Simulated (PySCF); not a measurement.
Gas-phase reaction: 3 C2H2 (acetylene) + 5 CH2FCF3 ⇌ 2 C4H6 (cyclic) + 4 C2HF5

Energies from PySCF, thermal terms from the rigid-rotor harmonic-oscillator model, ideal gas at 1 bar. † marks an energy on the PBE0/def2-TZVP geometry and frequencies; other levels use their own. MP2 and CCSD(T) freeze the core. All species are closed-shell singlets. MP2 isn't extrapolated to the basis-set limit; its ΔH°(298 K) is -325.4 kJ in def2-SVP and -285.3 kJ in def2-TZVPP. CCSD(T) isn't extrapolated to the basis-set limit. The harmonic model lacks anharmonicity and excited electronic states, which grow with temperature; levels with a mode under 35 cm⁻¹ are left out. Internal rotation in CH2FCF3, C2HF5 is treated as a harmonic vibration of one conformer, which makes the entropy rough.

```
level               ΔE electronic, kJ  ΔH°(298 K), kJ  ΔS°(298 K), J/K  ΔG°(1600 K), kJ
------------------  -----------------  --------------  ---------------  ---------------
CCSD(T)/def2-SVP†                -347            -320             -325              223
HF/def2-TZVP†                    -237            -209             -325              334
MP2/def2-TZVPP†                  -313            -285             -325              258
PBE0/def2-TZVP                   -395            -367             -325              176
ωB97M-V/def2-TZVP†               -335            -308             -325              235
```
ΔH° is lowest at PBE0/def2-TZVP and highest at HF/def2-TZVP†. No reference value is set beside these.
